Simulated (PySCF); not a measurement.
Calculated NMR parameters of C[C@@]1(F)CC[SiH2][C@H](C#N)C1

```
Formula                               : C7H12FNSi
SMILES                                : C[C@@]1(F)CC[SiH2][C@H](C#N)C1
Point group of the computed structure : C1
Degrees of unsaturation               : 3
Carbon signals                        : 7
Proton signals                        : 10
```

Atoms are numbered as in `[CH3:1][C@@:2]1([F:3])[CH2:4][CH2:5][SiH2:6][C@H:7]([C:8]#[N:9])[CH2:10]1` (H(Xn): hydrogen on atom n). Ha(C4), Ha(C5), Ha(Si6), Ha(C10) are cis to C8 on the ring; Hb(C4), Hb(C5), Hb(Si6), Hb(C10) are trans to C8 on the ring.

In vacuum, a single conformation, no relativistic terms, one averaged value for each set of equivalent atoms. Structure optimised with PBE0-D3(BJ)/def2-SVP; GIAO B97-2/pcSseg-1 shieldings; PySCF.

Chemical shifts δ = σref − σ; TMS for $^{1}$H (σ = 31.38 ppm) and $^{13}$C (σ = 183.69 ppm) and $^{29}$Si (σ = 357.41 ppm); $^{19}$F (σ = 178.12 ppm) against CFCl3; $^{15}$N (σ = 262.91 ppm) vs NH3, all at this level.

| carbon | δC, type | δH (multiplicity) | HMBC from (2–3 bonds) | span of the C tensor (ppm) |
| --- | --- | --- | --- | --- |
| C1 | 23.1, CH3 | 1.24 (m) | Hb(C10), Hb(C4), Ha(C10), Ha(C4) | 41 |
| C2 | 91.2, C | – | Hb(C10), Hb(C4), Ha(C10), Ha(C4), H(C7), H(C1), Ha(C5), Hb(C5) | 85 |
| C4 | 36.6, CH2 | Hb(C4) 1.97 (m); Ha(C4) 1.67 (m) | Hb(Si6), Ha(Si6), Hb(C10), Ha(C10), H(C1), Ha(C5), Hb(C5) | 32 |
| C5 | 6.6, CH2 | Ha(C5) 0.87 (m); Hb(C5) 0.61 (m) | Hb(Si6), Ha(Si6), Hb(C4), Ha(C4), H(C7) | 20 |
| C7 | 9.6, CH | 1.53 (m) | Hb(Si6), Ha(Si6), Hb(C10), Ha(C10), Ha(C5), Hb(C5) | 32 |
| C8 | 121.8, C | – | Hb(Si6), Ha(Si6), Hb(C10), Ha(C10), H(C7) | 351 |
| C10 | 40.6, CH2 | Ha(C10) 1.83 (m); Hb(C10) 2.20 (m) | Hb(Si6), Ha(Si6), Hb(C4), Ha(C4), H(C7), H(C1) | 39 |

Other nuclei:
```tsv
atoms	nucleus	environment	δ (ppm)	σ (ppm)
Hb(Si6)	$^{1}$H	hydrogen on a silicon bonded to 2 C, in a 6-membered ring	4.10	27.27
Ha(Si6)	$^{1}$H	hydrogen on a silicon bonded to 2 C, in a 6-membered ring	4.03	27.34
F3	$^{19}$F	fluorine on an sp3 carbon	-154.0	332.1
Si6	$^{29}$Si	silicon bonded to 2 C, 2 H, in a 6-membered ring	-34.2	391.7
N9	$^{15}$N	nitrile nitrogen	292.8	-29.9
```

1. Carbon types of the structure: 2 × C, 1 × CH, 3 × CH2, 1 × CH3, leaving 2 H on heteroatoms.
2. δC 121.8: nitrile carbon; this is the usual window of a C≡N carbon, which has no attached hydrogen.
3. δC 91.2: fully substituted sp3 carbon bonded to F; deshielded by the electronegative neighbour.
4. δC 40.6, 36.6: sp3 CH2 in a ring; a saturated carbon with 2 carbon neighbours and no heteroatom attached.
5. δC 9.6: sp3 CH bonded to Si, α to a nitrile; an electropositive neighbour leaves it electron-rich and shielded.
6. δH 0.87, 0.61: hydrogen on an sp3 CH2 bonded to Si; an electropositive neighbour shields it, as in TMS itself.

Splittings by $^{19}$F in the carbon and heteronuclear signals aren't shown, as no couplings were computed. Shifts are as computed. Against solution values, carbons near 30 ppm lie about +1 ppm off and those near 130 ppm about +2 ppm. Of 1211 compounds with measured shifts, 218 miss one by over three times the rms of a fit or turn the order of signals round; such compounds aren't used in these exercises. Unscaled 19F shifts against computed CFCl3 carry errors that often reach 10 to 50 ppm. Experimental scales use liquid or dissolved standards, which lie at an offset from isolated NH3 (liquid NH3: subtract about 20 ppm). Unscaled 15N shifts of sp2 nitrogen come out 20 to 40 ppm too high even then. Multiplicities follow the n + 1 count of equivalent neighbours, as no J values were calculated; m marks all less simple cases, F and P coupling included.

Time and hardware: the B97-2/pcSseg-1 NMR shielding run behind this (22 atoms in its input) took 71 s on one thread (processor not recorded).
